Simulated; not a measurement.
Abridged output of a molecular run:

```
Functional definition: HF
1355 factors; integrals over basis functions are off by at most 1.1e-3 eV
mean field evaluation 1: about -10790.7245 eV, gradient 5.0e1 eV
mean field evaluation 2: about -10790.8173 eV, gradient 5.0e1 eV
mean field evaluation 4: about -10795.7810 eV, gradient 4.3e0 eV
mean field evaluation 8: about -10795.8525 eV, gradient 2.2e-1 eV
mean field -10795.85281717 eV, -396.7402733391 hartree, gradient 5.3e-6 eV, S^2 0.000000; 0 other end points of the search recorded, 0 dependent functions left out
8 core orbitals not correlated: weight in the atoms' cores, before any rotation towards them, 1.000 or more for the frozen orbitals, at most 0.000 for the correlated occupied ones
reference -10795.85281717 eV, -396.7402733391 hartree; 12, 12 occupied and 213, 213 virtual orbitals, 1355 factors
second order -18.60808316 eV of doubles, -0.00000000 eV of singles
cycle   1  -19.10312660 eV  change   -5.0e-1 eV  update   8.6e-2
cycle   2  -19.50760076 eV  change   -4.0e-1 eV  update   2.5e-2
cycle   3  -19.60053479 eV  change   -9.3e-2 eV  update   1.3e-2
cycle   4  -19.59550157 eV  change    5.0e-3 eV  update   3.1e-3
cycle   5  -19.59479179 eV  change    7.1e-4 eV  update   1.4e-3
cycle   6  -19.59495674 eV  change   -1.6e-4 eV  update   4.2e-4
cycle   7  -19.59475994 eV  change    2.0e-4 eV  update   1.6e-4
cycle   8  -19.59474890 eV  change    1.1e-5 eV  update   4.6e-5
cycle   9  -19.59476159 eV  change   -1.3e-5 eV  update   1.6e-5
perturbative correction -0.70318089 eV, -0.0258414210 hartree
Total energy: -10816.15075965 eV, -397.4862089668 hartree
```

Its atoms:

Cartesian coordinates in Å:
```
C 0.566 0.302 1.736
Al -0.374 -0.157 0.096
C 0.373 0.075 -1.695
O -1.949 -0.778 0.292
H 0.946 1.328 1.707
H 1.438 -0.345 1.884
H -0.075 0.202 2.615
H 0.109 1.061 -2.095
H 0.000 -0.667 -2.407
H 1.465 0.019 -1.691
H -2.500 -1.041 -0.443
```

**Question.** Which basis set was used?
A. def2-SVP
B. def2-TZVPPD
C. def2-SVPD
D. def2-TZVPP

**Answer.** D. It gives 233 functions.

**Question.** Write the keys of the input that set method, charge and spin (a neutral closed shell needs none for the last two).

**Answer.** 
```yaml
correlation: {method: ccsd_t}
```

Wall times of runs on this molecule (11 atoms): CCSD(T)/def2-SVP single point, 7.5 s; CCSD(T)/def2-TZVPP single point, 3.5 min. They ran on 2 threads (processor not recorded). The program was a development build.
